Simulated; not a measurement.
All-electron atom: Tc2+ in [Kr] 4d5 (the NIST ground configuration). Method: scalar-relativistic Kohn-Sham, PBE, spin-polarised, spherical densities, finite nucleus; open shells are filled with parallel spins first (spin-orbit coupling, left out, can overturn this in heavy ions); Fermi nuclear charge, rms radius 4.4112 fm; computed with a radial shooting solver on a logarithmic mesh with Libxc functionals.

Unscreened Slater integrals over Kohn-Sham orbitals (hartree). They are taken over the spin-up orbitals.

| integral | value |
|---|---|
| F0(4d,4d) | 0.56532 |
| F2(4d,4d) | 0.28285 |
| F4(4d,4d) | 0.18441 |
| F0(4d,4p) | 0.64396 |
| F2(4d,4p) | 0.31311 |
| G1(4d,4p) | 0.38885 |
| G3(4d,4p) | 0.23682 |
| F0(4d,4s) | 0.66518 |
| G2(4d,4s) | 0.27838 |
| F0(4d,3d) | 0.76821 |
| F2(4d,3d) | 0.13494 |
| F4(4d,3d) | 0.057505 |
| G0(4d,3d) | 0.042673 |
| G2(4d,3d) | 0.048062 |
| G4(4d,3d) | 0.036183 |
| F0(4p,4p) | 0.76664 |
| F2(4p,4p) | 0.40320 |
| F0(4p,4s) | 0.80361 |
| G1(4p,4s) | 0.54500 |
| F0(4p,3d) | 0.99423 |
| F2(4p,3d) | 0.22842 |
| G1(4p,3d) | 0.072700 |
| G3(4p,3d) | 0.070278 |
| F0(4s,4s) | 0.84724 |
| F0(4s,3d) | 1.0805 |
| G2(4s,3d) | 0.087572 |
| F0(3d,3d) | 2.2818 |
| F2(3d,3d) | 1.1264 |
| F4(3d,3d) | 0.71618 |

Derived for the open shells (J is the average intra-shell exchange parameter used in DFT+U). 4d: Racah B = F2/49 - 5 F4/441 = 0.003682 hartree, C = 35 F4/441 = 0.01464 hartree, C/B = 3.98, F4/F2 = 0.652, J = (F2 + F4)/14 = 0.03338 hartree.

Cost: the run behind this took 0.17 s of wall time on one thread (processor not recorded).
